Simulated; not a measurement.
Reactions of `C=NB[SeH]`.

Gas-phase electronic energies from the program, PBE0-D4/def2-TZVP geometries. CCSD(T)/CBS is the MP2 limit (def2-TZVPP, def2-QZVPP) plus CCSD(T) − MP2 in def2-TZVPP, frozen cores. This one scheme is used for every species. Functionals use def2-TZVPP. B3LYP here is the variant with VWN-RPA as its local correlation; programs differ in this. def2 core potentials past Kr. For Ge, In, Se outer-core shells are correlated without core-valence functions, which leaves a few kJ/mol of doubt a bond. Scalar relativity is left out up to krypton. Each species was taken in one conformer, which may not be the lowest.

| reaction | MP2/CBS(def2) (eV) | B3LYP-D4 (eV) | CCSD(T)/CBS(def2) (eV) |
| --- | --- | --- | --- |
| `C=NB[SeH]` + `FCS` → `FC(S)[SeH]` + `BN=C` | 1.16 | 1.10 | 1.13 |
| `C=NB[SeH]` + `C=CCl` → `C=C(Cl)[SeH]` + `BN=C` | 1.05 | 1.02 | 1.06 |
| `C=NB[SeH]` + `C=CF` → `C=C(F)[SeH]` + `BN=C` | 1.09 | 1.01 | 1.07 |
| `C=NB[SeH]` + `C[O][GeH3]` → `C[O][GeH2][SeH]` + `BN=C` | -0.13 | -0.18 | -0.14 |
| `C=NB[SeH]` + `[F][InH2]` → `[F][InH][SeH]` + `BN=C` | -0.62 | -0.60 | -0.62 |
| `C=NB[SeH]` + `OPO` → `OP(O)[SeH]` + `BN=C` | 0.32 | 0.21 | 0.30 |

Largest T1 diagnostic: 0.016, for `BN=C`.

Wall-clock times of runs on species here (4 to 10 atoms): PBE0-D4/def2-TZVPP single point (14 runs), 0.6 to 7 s each; PBE0-D4/def2-TZVP vibrational analysis (13 runs), 15 s to 4.3 min each. They ran on 2 to 4 threads of various AMD EPYC, Arm Neoverse and Intel Xeon processors (where recorded). Some hosts were shared, so the times are rough. The program was a development build.
